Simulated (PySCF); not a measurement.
## Spin-rotation constants: `N(=C)[C@@]1(CC)C=CC1`, C$_{7}$H$_{11}$N

Geometry (Å), atoms numbered from 1 in this order:
```xyz
19

C    -1.051   -0.514    2.153
N    -0.077   -0.395    1.378
C    -0.239   -0.012    0.010
C     0.629   -0.922   -0.864
C     2.094   -0.894   -0.444
C    -1.632    0.249   -0.544
C    -1.408    1.543   -0.739
C    -0.001    1.520   -0.213
H    -2.099   -0.356    1.880
H    -0.851   -0.792    3.179
H     0.525   -0.604   -1.904
H     0.245   -1.942   -0.782
H     2.670   -1.596   -1.042
H     2.180   -1.165    0.604
H     2.513    0.100   -0.576
H    -2.465   -0.406   -0.725
H    -1.991    2.353   -1.141
H     0.775    1.758   -0.938
H     0.170    2.083    0.703
```

Method: GIAO PBE/pcSseg-1 magnetisability, rotational g tensor and spin-rotation constants, non-relativistic, gas phase in PySCF. Geometry: GFN2-xTB.

Q: Give the nuclear spin-rotation constants along the inertial axes (H = +C I·J) beside the isotropic shieldings.

A: Rotational constants 2.6613, 2.0691, 1.4724 GHz. A star marks the isotopologue with that one atom substituted, in its own axes.
```
atom  isotope  Caa (kHz)  Cbb (kHz)  Ccc (kHz)  mean (kHz)  σ (ppm)
  N2      14N      0.526      0.731      0.120       0.459   -153.0
  H9       1H      0.119     -0.130     -0.088      -0.033     23.6
 H10       1H     -0.261      0.183     -0.120      -0.066     24.4
 H11       1H     -0.276      0.054     -0.158      -0.127     29.9
 H12       1H     -0.272     -0.153     -0.013      -0.146     29.9
 H13       1H     -0.015     -0.214     -0.130      -0.119     30.7
 H14       1H     -0.240      0.021     -0.137      -0.119     29.5
 H15       1H     -0.267     -0.154     -0.031      -0.151     30.6
 H16       1H     -0.209     -0.209      0.116      -0.101     24.8
 H17       1H      0.078     -0.071     -0.148      -0.047     25.1
 H18       1H     -0.146     -0.027     -0.147      -0.107     28.7
 H19       1H     -0.302     -0.162      0.019      -0.148     29.4
  C1     13C*      0.901      0.907      0.372       0.727     34.4
  C3     13C*      0.667      0.475      0.353       0.499    104.5
  C4     13C*      0.467      0.367      0.281       0.372    142.9
  C5     13C*      0.373      0.302      0.194       0.290    170.0
  C6     13C*      1.026      0.559      0.591       0.726     30.4
  C7     13C*      1.093      0.494      0.535       0.707     39.2
  C8     13C*      0.528      0.360      0.324       0.404    132.1
```
For the geometry as given, no vibrational averaging.

Q: How do the rotational constants and the g tensor change when H9, H10, H11, H12, H13, H14, H15, H16, H17, H18, H19 are replaced by deuterium?

A: Constants 2.1971, 1.6869, 1.2350 GHz; g -0.0215, -0.0197, -0.0088, against -0.0255, -0.0245, -0.0106 before.

The PySCF run behind this (19 atoms in its input) took 57 s (wall time) on one thread of Arm Neoverse V1, with a peak memory of 0.66 GiB. The host was shared, so the time is rough.
